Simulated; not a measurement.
Be(iPr)2 (C₆H₁₄Be). Total charge 0; singlet. Geometry PBE-D4/def2-SVP; atoms count from 1.

```xyz
21

Be    0.005   -0.003    0.003
C     1.269    0.811   -0.788
C     0.765    1.787   -1.872
C     2.337   -0.146   -1.357
C    -1.263   -0.814    0.790
C    -2.334    0.147    1.347
C    -0.771   -1.787    1.882
H     1.765    1.426    0.006
H     0.048    2.536   -1.473
H     0.251    1.253   -2.700
H     1.603    2.356   -2.338
H     3.186    0.409   -1.820
H     2.771   -0.812   -0.582
H     1.921   -0.802   -2.153
H    -1.753   -1.430   -0.006
H    -2.759    0.813    0.566
H    -1.924    0.803    2.146
H    -3.189   -0.405    1.803
H    -1.614   -2.353    2.342
H    -0.052   -2.539    1.492
H    -0.263   -1.252    2.713
```

Another isomer (singlet) lies 0.58 eV lower at PBE0-D4/def2-TZVP; other spin states weren't run for this one.

Question: Estimate the Mulliken populations from the PBE0/def2-TZVP orbitals of the program.

Answer: 
| atom | charge (e) |
| --- | --- |
| Be1 | 0.12 |
| C2 | -0.01 |
| C3 | -0.41 |
| C4 | -0.41 |
| C5 | -0.01 |
| C6 | -0.41 |
| C7 | -0.41 |
| H8 | 0.07 |
| H9 | 0.12 |
| H10 | 0.12 |
| H11 | 0.11 |
| H12 | 0.11 |
| H13 | 0.12 |
| H14 | 0.12 |
| H15 | 0.07 |
| H16 | 0.12 |
| H17 | 0.12 |
| H18 | 0.11 |
| H19 | 0.11 |
| H20 | 0.12 |
| H21 | 0.12 |
Mulliken values and Mayer orders depend strongly on the basis.

Question: And the Mayer bond orders between bonded heavy atoms (over 0.3)?

Answer: Be1–C2 1.02 (1.70 Å); Be1–C5 1.02 (1.70 Å); C2–C3 0.99 (1.54 Å); C2–C4 0.99 (1.54 Å); C5–C6 0.99 (1.54 Å); C5–C7 0.99 (1.54 Å).
